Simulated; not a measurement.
Values are calculated unless marked as measured or tabulated.
All-electron atom: U LXXI in [Ar] 3d4 (the NIST ground configuration). Level of theory: non-relativistic Kohn-Sham, TPSS, spin-polarised, spherical densities, point nucleus; open shells are filled with parallel spins first (spin-orbit coupling, left out, can overturn this in heavy ions); meta-GGA in the generalised Kohn-Sham scheme; relativity is left out, which matters for an element this heavy (a radial shooting solver on a logarithmic mesh with Libxc functionals).

Normalised radial functions P(r) = r R(r), r in bohr:

r	3s down	4s up
0.0006953	0.1956	0.1213
0.0008769	0.2425	0.1504
0.001115	0.3014	0.1869
0.001406	0.3698	0.2293
0.001787	0.4532	0.2810
0.002254	0.5461	0.3386
0.002865	0.6536	0.4051
0.003613	0.7642	0.4736
0.004593	0.8775	0.5435
0.005839	0.9748	0.6033
0.007364	1.0326	0.6380
0.009362	1.0240	0.6308
0.01181	0.9136	0.5595
0.01501	0.6552	0.3948
0.01893	0.2423	0.1335
0.02406	-0.3404	-0.2322
0.03035	-0.9750	-0.6237
0.03858	-1.5288	-0.9476
0.04904	-1.7159	-1.0119
0.06185	-1.3081	-0.6720
0.07862	-0.2102	0.1045
0.09915	1.2313	0.9874
0.126	2.4884	1.4476
0.159	2.8737	0.9326
0.2021	2.2958	-0.5032
0.2548	1.2928	-1.8655
0.324	0.4706	-2.2075
0.4118	0.1027	-1.4494
0.5194	0.0129	-0.5672
0.6603	0.0007	-0.1157
0.8327	0.0000	-0.0121

3s down: eigenvalue -8958.8 eV, 2 radial nodes at r = 0.0211, 0.0815 bohr, <r> = 0.163 bohr, 90 % of the charge inside 0.235 bohr. 4s up (empty): eigenvalue -4775.6 eV, 3 radial nodes at r = 0.0208, 0.0765, 0.187 bohr, <r> = 0.302 bohr, 90 % of the charge inside 0.423 bohr.

Run time: the calculation behind this needed 0.15 s on one thread (processor not recorded).
